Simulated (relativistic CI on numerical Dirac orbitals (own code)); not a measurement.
Calculated levels, Sg¹⁸⁺

Calculated at this level of theory: Dirac-Coulomb-Breit CI, orbitals from a KLI potential per configuration, model QED (radiative potential, 1s self-energy scaled to tabulated hydrogen-like ionisation energies), unscaled Slater integrals (own radial code, finite nucleus).

CI space (outside the closed core [Xe] 4f14 5d10): 5f⁸6s², 5f¹⁰, 5f⁹6s, 5f⁸6s6p, 5f⁷6s²7s, 5f⁹7s. The list is cut by size and lacks configurations that can hold low levels.

The lowest level is 5f⁸6s² ⁷F6, with 50 % of that term; Hund's rules for 5f⁸6s² give ⁷F with J = 6, in agreement.

```csv
No.,Configuration,Term,J,E (eV),%,Landé g,Lifetime (s),jj configuration (%)
1,5f⁸6s²,⁷F,6,0.0000,50,1.375,,5f7/2^2 (56)
2,5f⁸6s²,⁵D,4,0.9589,32,1.355,1.86e+04,5f7/2^2 (68)
3,5f⁸6s²,⁷F,5,2.3439,66,1.418,3.58e-03,5f5/2^5 5f7/2^3 (65)
4,5f⁸6s²,⁷F,2,2.4816,28,1.383,6.60e+02,5f7/2^2 (55)
5,5f⁸6s²,⁷F,3,3.0644,51,1.406,3.59e-03,5f5/2^5 5f7/2^3 (70)
6,5f⁸6s²,⁷F,0,3.6555,44,,,5f5/2^5 5f7/2^3 (33)
7,5f⁸6s²,⁷F,1,3.8576,54,1.412,7.60e-03,5f5/2^5 5f7/2^3 (61)
8,5f⁸6s²,⁷F,6,3.9061,24,1.109,1.35e-03,5f5/2^5 5f7/2^3 (45)
9,5f⁸6s²,⁷F,4,5.0345,28,1.124,1.40e-03,5f5/2^5 5f7/2^3 (47)
10,5f⁸6s²,⁵L,10,5.5690,49,1.128,,5f5/2^5 5f7/2^3 (86)
11,5f⁸6s²,⁵H,7,5.7038,23,1.108,4.09e-03,5f5/2^5 5f7/2^3 (93)
12,5f⁸6s²,⁵D,4,6.0933,37,1.367,7.19e-04,5f5/2^4 5f7/2^4 (64)
13,5f⁸6s²,⁵H,5,6.1921,26,1.113,1.44e-03,5f5/2^5 5f7/2^3 (78)
14,5f⁸6s²,³K,8,6.3719,27,1.106,3.50e-01,5f5/2^5 5f7/2^3 (84)
15,5f⁸6s²,⁵G,3,6.5822,29,0.913,1.85e-03,5f5/2^5 5f7/2^3 (76)
16,5f⁸6s²,⁵L,9,6.6592,39,1.121,7.90e-02,5f5/2^5 5f7/2^3 (74)
17,5f⁸6s²,⁷F,2,6.6883,47,1.320,7.28e-04,5f5/2^4 5f7/2^4 (50)
18,5f⁸6s²,⁵H,6,6.9623,18,1.053,3.37e-03,5f5/2^5 5f7/2^3 (70)
19,5f⁸6s²,⁵G,5,7.1233,25,1.172,1.09e-03,5f5/2^5 5f7/2^3 (90)
20,5f⁸6s²,⁵G,2,7.2094,49,0.671,1.99e-03,5f5/2^5 5f7/2^3 (65)
21,5f⁸6s²,⁵I,7,7.7232,24,1.092,1.71e-02,5f5/2^5 5f7/2^3 (80)
22,5f⁸6s²,³H,6,7.7871,24,1.085,7.98e-04,5f5/2^4 5f7/2^4 (53)
23,5f⁸6s²,⁷F,0,8.0588,34,,5.44e-04,5f5/2^4 5f7/2^4 (46)
24,5f⁸6s²,⁵F,4,8.1061,29,1.226,6.38e-03,5f5/2^5 5f7/2^3 (52)
25,5f⁸6s²,⁵D,3,8.1867,32,1.338,2.94e-03,5f5/2^5 5f7/2^3 (69)
26,5f⁸6s²,³H,5,8.2386,24,1.174,8.95e-04,5f5/2^5 5f7/2^3 (50)
27,5f⁸6s²,⁵P,2,8.4539,28,1.529,4.37e-03,5f5/2^5 5f7/2^3 (73)
28,5f⁸6s²,⁵H,7,8.7401,41,1.108,1.82e-03,5f5/2^4 5f7/2^4 (90)
29,5f⁸6s²,³H,4,8.7638,33,0.882,5.65e-03,5f5/2^5 5f7/2^3 (67)
30,5f⁸6s²,⁵G,6,8.8774,34,1.203,6.69e-03,5f5/2^5 5f7/2^3 (61)
31,5f⁸6s²,³K,8,9.0097,29,1.106,1.69e-02,5f5/2^5 5f7/2^3 (59)
32,5f⁸6s²,³P,2,9.1455,30,1.138,1.50e-03,5f5/2^4 5f7/2^4 (44)
33,5f⁸6s²,⁵F,1,9.1860,44,0.558,8.44e-04,5f5/2^5 5f7/2^3 (55)
34,5f⁸6s²,⁵L,8,9.2971,34,1.122,2.56e-03,5f5/2^4 5f7/2^4 (75)
35,5f⁸6s²,⁵L,10,9.4967,32,1.039,1.60e-03,5f5/2^4 5f7/2^4 (85)
36,5f⁸6s²,³G,5,9.5086,19,1.040,2.94e-03,5f5/2^5 5f7/2^3 (56)
37,5f⁸6s²,⁵L,9,9.5193,40,1.119,1.98e-03,5f5/2^4 5f7/2^4 (72)
38,5f⁸6s²,⁵G,4,9.6117,30,0.992,8.17e-04,5f5/2^4 5f7/2^4 (77)
39,5f⁸6s²,³D,3,9.7741,25,1.264,6.53e-04,5f5/2^4 5f7/2^4 (42)
40,5f⁸6s²,⁵H,6,9.8022,45,1.111,1.24e-03,5f5/2^4 5f7/2^4 (76)
41,5f⁸6s²,⁵I,5,10.0198,26,1.055,8.20e-04,5f5/2^4 5f7/2^4 (84)
42,5f⁸6s²,⁵H,3,10.2972,48,0.786,1.15e-03,5f5/2^4 5f7/2^4 (75)
43,5f⁸6s²,⁵D,4,10.3523,22,1.130,7.43e-04,5f5/2^4 5f7/2^4 (67)
44,5f⁸6s²,⁵I,7,10.4614,33,1.170,5.62e-03,5f5/2^5 5f7/2^3 (54)
45,5f⁸6s²,⁵D,3,10.5603,46,1.346,4.03e-04,5f5/2^3 5f7/2^5 (63)
46,5f⁸6s²,⁵K,6,10.6196,24,0.977,1.61e-03,5f5/2^4 5f7/2^4 (60)
47,5f⁸6s²,³O,11,10.7165,51,1.046,6.50e-03,5f5/2^4 5f7/2^4 (99)
48,5f⁸6s²,⁵D,0,10.7455,46,,1.41e-02,5f5/2^4 5f7/2^4 (41)
49,5f⁸6s²,³O,12,10.7467,72,1.058,2.50e+02,5f5/2^4 5f7/2^4 (98)
50,5f⁸6s²,⁵D,1,10.8401,36,1.499,6.27e-04,5f5/2^4 5f7/2^4 (50)
51,5f⁸6s²,³M,8,10.8752,30,1.036,1.28e-03,5f5/2^4 5f7/2^4 (87)
52,5f⁸6s²,⁵I,6,10.8881,31,1.105,1.44e-03,5f5/2^4 5f7/2^4 (74)
53,5f⁸6s²,⁵K,9,10.9275,31,1.045,1.28e-03,5f5/2^4 5f7/2^4 (91)
54,5f⁸6s²,³F,3,11.0596,35,1.006,2.04e-03,5f5/2^5 5f7/2^3 (67)
55,5f⁸6s²,⁵I,5,11.1257,31,1.001,1.38e-03,5f5/2^4 5f7/2^4 (80)
56,5f⁸6s²,⁵G,2,11.1477,19,1.081,7.00e-04,5f5/2^4 5f7/2^4 (71)
57,5f⁸6s²,³K,7,11.2628,24,1.068,2.14e-03,5f5/2^4 5f7/2^4 (69)
58,5f⁸6s²,⁵D,3,11.2933,16,1.193,1.17e-03,5f5/2^4 5f7/2^4 (59)
59,5f⁸6s²,⁵G,4,11.4821,31,1.150,9.22e-04,5f5/2^4 5f7/2^4 (84)
60,5f⁸6s²,³D,1,11.6346,33,1.230,9.81e-04,5f5/2^5 5f7/2^3 (40)
61,5f⁸6s²,⁵D,1,11.6986,33,1.175,6.95e-04,5f5/2^3 5f7/2^5 (46)
62,5f⁸6s²,³M,10,11.7293,68,1.070,7.93e-03,5f5/2^4 5f7/2^4 (97)
63,5f⁸6s²,⁵F,2,11.7603,19,1.154,1.21e-03,5f5/2^4 5f7/2^4 (60)
64,5f⁸6s²,⁵H,4,11.8288,23,1.040,9.43e-04,5f5/2^4 5f7/2^4 (72)
65,5f⁸6s²,⁵K,7,11.8576,32,1.102,1.56e-03,5f5/2^4 5f7/2^4 (76)
66,5f⁸6s²,⁵K,6,11.9614,18,1.020,7.15e-04,5f5/2^4 5f7/2^4 (56)
67,5f⁸6s²,³H,5,12.1738,25,1.045,1.52e-03,5f5/2^4 5f7/2^4 (67)
68,5f⁸6s²,³F,2,12.2085,37,0.868,6.02e-03,5f5/2^5 5f7/2^3 (47)
69,5f⁸6s²,³H,4,12.2333,26,1.013,2.39e-03,5f5/2^5 5f7/2^3 (46)
70,5f⁸6s²,³K,8,12.2809,47,1.049,3.43e-03,5f5/2^4 5f7/2^4 (96)
```

Energies count from the lowest computed level; lifetimes are radiative, by E1, M1, E2, M2, E3 decay to levels of this space only; some are left blank where a channel outside the calculation adds to the decay or the decay crosses a small, uncertain gap. Filled j subshells are mostly left out of the jj labels.

The mean weight of the leading LS term, summed over parents, in these 70 levels is 34 %, and that of the leading jj configuration (from the same eigenvectors) 67 %, so jj coupling describes them better and the LS labels are nominal.

At this charge energies of transitions that change n are usually good to better than 1 %, and those within a shell (Δn = 0) to a few per cent. Terms inside the open d or f shell come out 10 to 20 % too wide with unscaled integrals.

LS names give the leading component of a level, which can be under half, so a name can repeat, a term be missing and a line seem to break the LS rules.

Timing: the run behind this took 13 s of wall time on one thread of Intel Xeon Platinum 8375C (Ice Lake). The host was shared with other jobs.
